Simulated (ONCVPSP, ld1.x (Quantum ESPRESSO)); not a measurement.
## Pseudopotentials across the periodic table

Generated with ld1.x 7.5 (TM, RRKJ, ultrasoft, PAW), atompaw 4.2 or ONCVPSP 4.0.1. The cutoff is in Ry: for ld1.x and atompaw files where the sum of valence levels is converged to 10 mRy in a Bessel basis, for ONCV files where the hardest occupied wave has 1 mHa per electron of residual kinetic energy. The error is the largest all-electron minus pseudo excitation energy over each file’s own test configurations (ionisations up to +4, promotions, holes and added fractions of an electron), all of which were solved. The labels leave out finer settings (local radius, basis sizes, second energies), which also bear on the numbers. Spin-polarised tests are not counted. The rows are a selection from randomly drawn settings: files with unsolved tests, undetermined cutoffs or missed reference levels are left out.

A true bound ghost makes a file unfit for plane-wave use even where its test errors are small: the radial tests pick states by their node count and pass the ghost by.

| element | potential | cutoff (Ry) | largest error (meV) | bound ghosts |
| --- | --- | --- | --- | --- |
| Si | ultrasoft, LDA (PZ), non-relativistic, rc 1.75/2.94/2.05 (spd), local smoothed, core correction yes, reference 3s1 3p3 | 8 | +39 | none |
| Co | TM, PBE, scalar-relativistic, rc 1.85/0.90/1.05/1.50 (spdf), local smoothed, core correction yes, reference 3p6 3d7.5 4s1.5 4p0 | 180 | -187 | s |
| Sb | ONCV, PBE, scalar-relativistic, rc 1.40/1.55/1.40/1.25 (spdf), local smoothed, core correction no, reference 4s2 4p6 4d10 5s1 5p4, qcut 8.7/7.5/11.5/8.8, projectors 2/2/2/1 | 90 | -9.5 | none |
| Np | ONCV, PBE, fully relativistic, rc 2.50/2.00/4.00/1.80 (spdf), local smoothed, core correction yes, reference 5f4 6s2 6p6 6d1 7s1.5, qcut 4.6/4.2/4.7/8.8, projectors 2/2/2/2 | 64 | +30 | none |
| Np | ONCV, PBEsol, fully relativistic, rc 2.20/1.90/3.00/1.70 (spdf), local smoothed, core correction yes, reference 5f4 6s2 6p6 6d2 7s1, qcut 5.6/5/3.7/8.5, projectors 2/3/1/2 | 74 | +15 | s |

Q: Fill in the row for P: ONCV, LDA (Perdew-Zunger), scalar-relativistic, rc 1.55/1.90/1.65 (spd), local s, core correction yes, reference 3s1 3p4, qcut 5.1/4.2/6.8, projectors 0/1/1.

A: cutoff 21 Ry, largest error -19 meV, bound ghosts: none.

Q: Fill in the row for Am: ONCV, PBE, scalar-relativistic, rc 2.10/2.70/2.35/1.65 (spdf), local smoothed, core correction yes, reference 5f7 6s2 6p6 7s1.5 7p0.5, qcut 6.9/5.7/3.4/10.9, projectors 2/2/2/2.

A: cutoff 93 Ry, largest error -22 meV, bound ghosts: s.

Q: Fill in the row for U: ONCV, PBE, scalar-relativistic, rc 2.10/2.45/3.80/1.85 (spdf), local smoothed, core correction no, reference 5f3 6s2 6p6 6d1 7s1.75 7p0.25, qcut 4.7/4.8/4.7/9.7, projectors 2/2/1/2.

A: cutoff 70 Ry, largest error +100 meV, bound ghosts: none.

Time and hardware: 8 timed runs behind this took 1.8 to 14 s of wall time each (median 6.3 s), on one thread (processor not recorded).
